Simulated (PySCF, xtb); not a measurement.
C₄H₁₄BN, neutral, multiplicity 1. Atoms are numbered in the order given.

```xyz
20

B      0.8591     0.4372     0.1229
H      1.9192    -0.1528    -0.1188
C      0.8438     1.0314     1.6281
H      1.6869     1.7331     1.7409
H      0.9821     0.2679     2.4176
H     -0.0652     1.6075     1.8823
C      0.4759     1.5113    -1.0214
H      1.2564     2.2904    -1.0345
H     -0.4762     2.0428    -0.8382
H      0.4392     1.1091    -2.0495
C     -0.1054    -1.6517    -1.1215
N     -0.2283    -0.8359     0.0897
C     -1.6178    -0.4420     0.3432
H     -0.7552    -2.5398    -1.0730
H     -0.3904    -1.0436    -1.9893
H      0.9422    -1.9528    -1.2407
H      0.0867    -1.4001     0.8808
H     -2.2767    -1.3221     0.4068
H     -1.9577     0.2046    -0.4756
H     -1.6683     0.1275     1.2785
```
Charge 0, spin multiplicity 1.

Geometry optimised at PBE0-D3(BJ)/def2-SVP.

Level of theory: C-PCM-PBE0/def2-SVP (PySCF).

The values are the electrostatic part of the solvation free energy, E(continuum) − E(gas) at the gas-phase geometry, in a cavity of scaled van der Waals radii (PySCF's table); cavitation and dispersion terms are not included. In vacuum the orbital gap is 8.15 eV. The dipole moment in vacuum is 4.83 D.

| solvent | ε | ΔG(elec) (kcal/mol) | dipole (D) | gap (eV) |
|---|---|---|---|---|
| water | 78.36 | -7.6 | 6.15 | 9.10 |
| methanol | 32.61 | -7.4 | 6.12 | 9.08 |
| N,N-dimethylformamide | 37.22 | -7.4 | 6.13 | 9.08 |

For comparison, GFN2-xTB/ALPB(water) (xtb, at the GFN2-xTB geometry, all terms of that model) gives -6.7 kcal/mol.
